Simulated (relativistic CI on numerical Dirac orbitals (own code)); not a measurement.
Electric-dipole lines of Bh88+

Calculated at this level of theory: Dirac-Coulomb-Breit CI, orbitals from a KLI potential per configuration, model QED, unscaled Slater integrals (own radial code, finite nucleus).

Configuration list (outside the closed core [Ne]): 3s2.3p6.3d, 3s2.3p5.3d2, 3s.3p6.3d2, 3s2.3p6.4s, 3s2.3p6.4p, 3s2.3p6.4d, 3s2.3p5.3d.4s, 3s2.3p6.4f, 3s2.3p5.3d.4p, 3p6.3d3, 3p5.3d4, 3p5.3d3.4s. Double excitations out of closed p, d and f shells are left out; levels of such configurations are missing from the list, as are those of other unlisted configurations, and high levels can miss mixing partners. These lack a partner that the ground configuration has and come out too high: 3s2.3p5.3d.4p.

```
λ vac (Å)                       Lower                        Upper   A (s⁻¹)  E lower (Ry)  E upper (Ry)
   1.9517       3s2.3p6.3d 2D_3/2 [1]     3s2.3p6.4f 2F°_5/2 [112]  1.05e+15         0.000       466.916
   2.0683       3s2.3p6.3d 2D_5/2 [4]     3s2.3p6.4f 2F°_7/2 [113]  1.06e+15        31.272       471.865
   2.3511       3s2.3p6.3d 2D_5/2 [4]   3s2.3p5.3d.4s 2P°_3/2 [86]  1.66e+14        31.272       418.871
   2.3681       3s2.3p6.3d 2D_5/2 [4]   3s2.3p5.3d.4s 2D°_5/2 [85]  1.69e+14        31.272       416.075
   2.3731       3s2.3p6.3d 2D_3/2 [1]   3s2.3p5.3d.4s 2D°_3/2 [72]  2.11e+14         0.000       384.003
   2.3744       3s2.3p6.3d 2D_3/2 [1]   3s2.3p5.3d.4s 2F°_5/2 [71]  1.24e+14         0.000       383.796
   2.3776       3s2.3p6.3d 2D_3/2 [1]   3s2.3p5.3d.4s 2P°_1/2 [70]  1.75e+14         0.000       383.271
   2.3776       3s2.3p6.3d 2D_3/2 [1]   3s2.3p5.3d.4s 2F°_5/2 [69]  1.03e+14         0.000       383.268
   2.3800       3s2.3p6.3d 2D_5/2 [4]   3s2.3p5.3d.4s 2F°_7/2 [81]  1.74e+14        31.272       414.157
   4.5245       3s2.3p6.3d 2D_3/2 [1]     3s2.3p5.3d2 2D°_3/2 [34]  1.55e+14         0.000       201.407
   4.5320       3s2.3p6.3d 2D_5/2 [4]     3s2.3p5.3d2 2P°_3/2 [45]  1.02e+14        31.272       232.346
   4.5326       3s2.3p6.3d 2D_3/2 [1]     3s2.3p5.3d2 2P°_1/2 [33]  7.75e+13         0.000       201.046
   4.5495       3s2.3p6.3d 2D_5/2 [4]     3s2.3p5.3d2 2F°_7/2 [44]  9.50e+13        31.272       231.572
   4.5606       3s2.3p6.3d 2D_5/2 [4]     3s2.3p5.3d2 2D°_5/2 [43]  9.92e+13        31.272       231.086
   4.6531    3s2.3p5.3d2 2G°_7/2 [14]       3s.3p6.3d2 2F_5/2 [52]  5.73e+13        62.799       258.639
   4.6581       3s2.3p6.3d 2D_3/2 [1]     3s2.3p5.3d2 4G°_5/2 [32]  2.38e+13         0.000       195.630
   4.6581   3s2.3p5.3d2 2H°_11/2 [12]       3s.3p6.3d2 2G_9/2 [50]  1.04e+14        62.496       258.125
   4.6582     3s2.3p5.3d2 4D°_5/2 [8]       3s.3p6.3d2 4F_5/2 [47]  3.23e+13        61.016       256.641
   4.6666     3s2.3p5.3d2 4F°_5/2 [5]       3s.3p6.3d2 4F_5/2 [38]  4.54e+13        31.348       226.621
   4.6678    3s2.3p5.3d2 4D°_5/2 [17]       3s.3p6.3d2 2P_3/2 [56]  7.49e+13        64.444       259.669
   4.6679     3s2.3p5.3d2 2G°_7/2 [6]       3s.3p6.3d2 4F_5/2 [38]  1.14e+14        31.401       226.621
   4.6711   3s2.3p5.3d2 4G°_11/2 [23]       3s.3p6.3d2 4F_9/2 [59]  1.03e+14        92.408       287.493
   4.6720    3s2.3p5.3d2 2G°_7/2 [16]       3s.3p6.3d2 2G_7/2 [54]  3.35e+13        64.190       259.238
   4.6726    3s2.3p5.3d2 2F°_7/2 [26]       3s.3p6.3d2 2D_5/2 [60]  9.94e+13        94.224       289.247
   4.6751     3s2.3p5.3d2 4G°_9/2 [9]       3s.3p6.3d2 4F_7/2 [46]  1.02e+14        61.322       256.243
   4.6761     3s2.3p5.3d2 4D°_3/2 [2]       3s.3p6.3d2 4F_3/2 [35]  6.42e+13        30.543       225.419
   4.6787    3s2.3p5.3d2 4F°_7/2 [10]       3s.3p6.3d2 4F_5/2 [47]  6.81e+13        61.870       256.641
   4.6810     3s2.3p5.3d2 2P°_3/2 [7]       3s.3p6.3d2 4P_1/2 [42]  1.60e+14        34.568       229.241
   4.6835    3s2.3p5.3d2 2G°_9/2 [18]       3s.3p6.3d2 2G_7/2 [54]  4.43e+13        64.668       259.238
   4.6882    3s2.3p5.3d2 4F°_7/2 [10]       3s.3p6.3d2 4F_7/2 [46]  3.27e+13        61.870       256.243
   4.6916     3s2.3p5.3d2 4D°_1/2 [3]       3s.3p6.3d2 4F_3/2 [35]  4.19e+13        31.186       225.419
   4.6955     3s2.3p5.3d2 4F°_5/2 [5]       3s.3p6.3d2 4F_3/2 [35]  5.94e+13        31.348       225.419
   4.7026    3s2.3p5.3d2 4F°_9/2 [25]       3s.3p6.3d2 4F_9/2 [59]  4.97e+13        93.714       287.493
   4.7104    3s2.3p5.3d2 2G°_9/2 [18]       3s.3p6.3d2 2G_9/2 [50]  4.83e+13        64.668       258.125
   4.7125    3s2.3p5.3d2 2F°_7/2 [28]       3s.3p6.3d2 2F_7/2 [61]  5.36e+13        96.746       290.118
   4.7568    3s2.3p5.3d2 2F°_5/2 [21]       3s.3p6.3d2 2G_7/2 [54]  4.98e+13        67.667       259.238
   12.053  3s2.3p5.3d.4s 4D°_7/2 [84]   3s2.3p5.3d.4p 4F_9/2 [130]  1.76e+13       415.577       491.181
   12.068  3s2.3p5.3d.4s 2F°_7/2 [68]   3s2.3p5.3d.4p 2G_9/2 [105]  1.79e+13       383.044       458.552
   12.084  3s2.3p5.3d.4s 4F°_9/2 [80]  3s2.3p5.3d.4p 4G_11/2 [120]  1.78e+13       413.468       488.882
   13.338       3s2.3p6.3d 2D_3/2 [1]     3s2.3p5.3d2 2P°_1/2 [22]  7.70e+12         0.000        68.322
   13.387       3s2.3p6.3d 2D_5/2 [4]     3s2.3p5.3d2 2P°_3/2 [31]  6.70e+12        31.272        99.343
   13.425       3s2.3p6.3d 2D_5/2 [4]     3s2.3p5.3d2 2D°_5/2 [30]  8.58e+12        31.272        99.151
   13.467       3s2.3p6.3d 2D_3/2 [1]     3s2.3p5.3d2 2F°_5/2 [21]  7.22e+12         0.000        67.667
   13.576       3s2.3p6.3d 2D_3/2 [1]     3s2.3p5.3d2 2D°_3/2 [20]  6.56e+12         0.000        67.124
   13.918       3s2.3p6.3d 2D_5/2 [4]     3s2.3p5.3d2 2F°_7/2 [28]  2.39e+12        31.272        96.746
```

Terms are leading LS components. Brackets give the number of a level in order of energy, since labels repeat. The list gives strong lines, with weight on those to low levels, without lines whose two gauges differ by over a factor of 2.5, among the lowest 200 of 570 levels, so that lines to higher ones, which can be the strongest, are missing. Levels whose partners in the same complex of configurations lie outside the list can be far off, and so can their lines. Rates are taken at the computed energies, electric ones in the length gauge.

At this charge energies of transitions that change n are usually good to better than 1 %, and those within a shell (Δn = 0) to a few per cent.

LS names give the leading component of a level, which can be under half, so a name can repeat, a term be missing and a line seem to break the LS rules.

Run time: the calculation behind this needed 0.87 s of wall time on one thread of Intel Xeon Platinum 8259CL (Skylake/Cascade Lake). The host was shared, so the time is rough.
